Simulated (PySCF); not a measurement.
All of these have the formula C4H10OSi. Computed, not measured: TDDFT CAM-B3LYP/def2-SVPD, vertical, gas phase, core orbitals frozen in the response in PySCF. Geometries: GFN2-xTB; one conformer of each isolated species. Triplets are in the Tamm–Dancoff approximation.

A. `CCC(=O)C[SiH3]`
B. `C1C[SiH2]CCO1`
C. `CO[SiH]1CCC1`
D. `CCCC(=O)[SiH3]`

Lowest singlet levels (six at most, fewer where fewer were computed) with oscillator strengths:

1. 354 nm (f 0.001); 193 nm (f 0.002); 177 nm (f 0.121); 172 nm (f 0.058); 169 nm (f 0.034); 164 nm (f 0.003); T1 2.86 eV
2. 273 nm (f 0.002); 181 nm (f 0.017); 163 nm (f 0.054); 159 nm (f 0.038); 158 nm (f 0.096); 153 nm (f 0.015); T1 4.01 eV
3. 181 nm (f 0.026); 170 nm (f 0.020); 167 nm (f 0.016); 164 nm (f 0.073); 160 nm (f 0.011); 158 nm (f 0.038); T1 6.44 eV
4. 173 nm (f 0.006); 162 nm (f 0.000); 157 nm (f 0.007); 156 nm (f 0.012); 154 nm (f 0.023); 154 nm (f 0.022); T1 7.01 eV

**Question.** Which spectrum belongs to which structure?

**Answer.** 1 = D, 2 = A, 3 = C, 4 = B.
- A: S1 at 4.54 eV, HOMO→LUMO (87%); Löwdin shares by element: HOMO oxygen 58%, carbon 34% or more; LUMO carbon 36% or more, oxygen 26%, silicon 13% (atoms not listed hold the other 26%); HOMO -8.70 and LUMO 0.57 eV.
- B: S1 at 7.18 eV, HOMO→LUMO (78%), HOMO→LUMO+2 (13%); Löwdin shares by element: HOMO oxygen 52%, carbon 26% or more (atoms not listed hold the other 22%); LUMO silicon 26%, carbon 21% or more (atoms not listed hold the other 53%); HOMO -8.79 and LUMO 1.28 eV; point group Cs, 1 of its 6 listed states under f = 0.0005.
- C: S1 at 6.86 eV, HOMO→LUMO (68%), HOMO→LUMO+1 (12%); Löwdin shares by element: HOMO carbon 43% or more, silicon 18%, oxygen 17% (atoms not listed hold the other 22%); LUMO carbon 24% or more, silicon 23%, hydrogen 10% or more, oxygen 9% (atoms not listed hold the other 34%); HOMO -8.81 and LUMO 1.17 eV.
- D: S1 at 3.50 eV, HOMO→LUMO (96%); S1 has the pattern of n→π* at C=O; HOMO -8.24 and LUMO 0.00 eV.

Run times: 4 timed runs behind this (TDDFT CAM-B3LYP/def2-SVPD; inputs of 16 atoms) took 31 to 70 s of wall time each, on one thread of various Arm Neoverse and Intel Xeon processors (where recorded). Some hosts were shared with other jobs, which can slow a run.
